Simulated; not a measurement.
Ce III, configuration [Xe] 4f2. Method: scalar-relativistic Kohn-Sham, LDA (Slater exchange, VWN5 correlation), spin-polarised, spherical densities, point nucleus; open shells are filled with parallel spins first (spin-orbit coupling, left out, can overturn this in heavy ions); computed with a radial shooting solver on a logarithmic mesh with Libxc functionals.

Normalised radial functions P(r) = r R(r), r in bohr:

r	5p up	5p down
0.002291	0.0029	0.0028
0.003031	0.0046	0.0046
0.004011	0.0075	0.0074
0.005307	0.0121	0.0120
0.007022	0.0194	0.0191
0.009291	0.0306	0.0302
0.01229	0.0474	0.0469
0.01627	0.0715	0.0707
0.02152	0.1038	0.1026
0.02848	0.1426	0.1410
0.03768	0.1810	0.1790
0.04985	0.2036	0.2014
0.06596	0.1861	0.1841
0.08727	0.1036	0.1025
0.1155	-0.0472	-0.0467
0.1528	-0.2172	-0.2149
0.2022	-0.2970	-0.2938
0.2675	-0.1765	-0.1745
0.3539	0.1305	0.1292
0.4683	0.4113	0.4069
0.6196	0.3833	0.3794
0.8198	-0.0207	-0.0198
1.085	-0.5470	-0.5405
1.435	-0.8498	-0.8436
1.899	-0.7901	-0.7906
2.512	-0.5027	-0.5087
3.324	-0.2171	-0.2230
4.399	-0.0592	-0.0621
5.82	-0.0091	-0.0098

5p up: eigenvalue -33.696 eV, 3 radial nodes at r = 0.107, 0.318, 0.811 bohr, <r> = 1.79 bohr, 90 % of the charge inside 2.61 bohr. 5p down: eigenvalue -32.967 eV, 3 radial nodes at r = 0.107, 0.318, 0.811 bohr, <r> = 1.80 bohr, 90 % of the charge inside 2.63 bohr.

Time and hardware: the calculation behind this took 0.32 s on one thread (processor not recorded).
